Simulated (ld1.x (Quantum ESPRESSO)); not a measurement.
# PBE TM dataset for fermium, scalar-relativistic all-electron reference.

* Element: fermium
* Generator: ld1.x (Quantum ESPRESSO) 7.5
* Type: norm-conserving Troullier–Martins (Kleinman–Bylander form)
* Functional: PBE
* Relativity: scalar-relativistic
* Frozen core: [Rn] 5f11
* Valence charge: 3
* Reference configuration: 6d1 7s2 7p0
* Partial waves: 7s (bound): rc 2.95 bohr; 7p (bound, empty): rc 4.10 bohr; 6d (bound): rc 3.35 bohr
* Local potential: all-electron potential smoothed inside 3.60 bohr (lloc = -1)
* Core correction: Bessel-smoothed model core inside 2.05 bohr

All-electron outer shells of the reference configuration (PBE, scalar-relativistic, ld1.x):

```tsv
shell	level (eV)	outermost node (bohr)	outermost maximum (bohr)
6p	-28.20	0.76	1.38
5f	-9.73	0.37	0.81
7s	-4.88	1.48	3.03
6d	-1.60	0.90	2.16
7p	-1.10	1.94	4.69
```

Question: Estimate the cutoffs (Ry, on a coarse ladder) from which the occupation-weighted sum of valence levels, in a spherical-Bessel basis at the reference potential, stays within 10 and 1 mRy of its value at 400 Ry.

Answer: 10 Ry and 15 Ry.

Question: Does the potential have ghost states?

Answer: No extra level below or beside the all-electron valence levels (s, p, d, f tested). The logarithmic derivative shows an extra or strongly shifted pseudo pole above the reference energy (s near 1.58 Ry, p near 1.82 Ry).

Question: Which valence shell sets the plane-wave cutoff?

Answer: 6d: its level needs 15 Ry to come within 1 mRy, against 12 Ry for 7s.

Question: Tests: 6d1 7s1 7p0; 6d1 7s0 7p0; 6d1 7s1.5 7p0; 6d0 7s2 7p1; 6d1 7s0 7p2; 6d1.5 7s1.5 7p0; 6d1 7s0 7p1. Which has the largest error in its energy relative to the reference configuration, and how large is it?

Answer: 6d1 7s0 7p0, with -108 meV (all-electron minus pseudo) on +21.20 eV.

Time and hardware: the run behind this took 2.8 s on one thread (processor not recorded).
